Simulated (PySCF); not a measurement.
C3H6O3Sn, SMILES C#C[CH2][Sn]([OH])([OH])[OH] (connectivity only; charge and spin as stated), charge -1, multiplicity 2.

Coordinates come from a B3LYP-D3(BJ)/def2-SVPD optimisation. The def2 effective core potentials stand for the cores of Sn; spin–orbit coupling is left out. Other conformers were not sampled.

Two levels are set side by side: PBE/def2-SVPD (PySCF) and ωB97X/def2-SVPD (PySCF). Same geometry, gas phase. Differences are taken from unrounded values.

```tsv
quantity	ωB97X	PBE	PBE minus ωB97X
α-spin orbital gap (eV)	8.45	3.34	-5.11
β-spin orbital gap (eV)	7.22	1.94	-5.28
mean polarisability (bohr³)	130.2	138.8	8.6
```

PBE's more diffuse valence density responds more strongly to a field. Differences between two approximate levels are no errors against the true value.

Rough cost on one machine, each run with all the roots and properties that it gave: ωB97X against PBE within a factor of 2.
